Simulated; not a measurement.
Reaction (substitution at a C–C bond): `CC1(C)CCCCC1` + `O[Si]Cl` → `CO[Si]Cl` + `CC1CCCCC1`

Computed with an electronic-structure code on PBE0-D4/def2-TZVP structures; ΔE is electronic, products minus reactants. CCSD(T)/CBS is the MP2 limit (def2-TZVPP, def2-QZVPP) plus CCSD(T) − MP2 in def2-TZVPP, frozen cores. This one scheme is used for every species. DFT in def2-TZVPP. One conformer a species, not always the lowest.

| level | ΔE (kJ/mol) | difference from CCSD(T)/CBS |
| --- | --- | --- |
| PBE-D4 | 47.6 | -10.0 |
| PBE0-D4 | 50.7 | -6.9 |
| ωB97X-V | 50.2 | -7.4 |
| ωB97M-V | 54.6 | -3.0 |
| PBE | 41.7 | -15.9 |
| r2SCAN | 48.0 | -9.6 |
| PBE0 | 45.5 | -12.1 |
| HF/def2-TZVPP | 31.8 | -25.8 |
| MP2/def2-TZVPP | 64.1 | 6.5 |
| SCS-MP2/def2-TZVPP | 55.3 | -2.3 |
| CCSD/def2-TZVPP | 54.3 | -3.3 |
| CCSD(T)/def2-TZVPP | 56.7 | -0.9 |
| HF/def2-QZVPP | 31.1 | -26.5 |
| MP2/def2-QZVPP | 64.3 | 6.7 |
| SCS-MP2/def2-QZVPP | 55.7 | -1.9 |
| HF/CBS(def2) | 31.0 | -26.6 |
| CCSD(T)/CBS | 57.6 | 0 |

Largest T1 diagnostic among the species: 0.014.

In def2-TZVPP, CCSD(T) changes the Hartree–Fock value by +25.0 kJ/mol (the triples alone add +2.5 kJ/mol) and MP2 changes it by +32.3 kJ/mol. The D4 term adds +8.9 kJ/mol with B3LYP and +5.2 kJ/mol with PBE0; it sums over pairs of atoms, weighted by their polarisabilities, and B3LYP, whose exchange is more repulsive, gets the larger term. From PBE to PBE0 (25 % exact exchange), in def2-TZVPP and without D4, ΔE moves by +3.8 kJ/mol.

B3LYP here is the variant with VWN-RPA as its local correlation; programs differ in this.

CCSD(T)/CBS has its own doubt, a few kJ/mol and more with outer-core shells, so smaller differences from it don't rank the levels.

Wall times of runs on species here (4 to 24 atoms): PBE0-D4/def2-TZVPP single point (4 runs), 1.1 to 20 s each on 2 to 5 threads, plus one NVIDIA H100 GPU for 2 of the runs; PBE0-D4/def2-TZVP vibrational analysis (2 runs), 26 to 85 s each on 2 threads. The processor was AMD EPYC 7R13 (where recorded). Some hosts and some GPUs were shared, so the times are rough. The program was a development build.
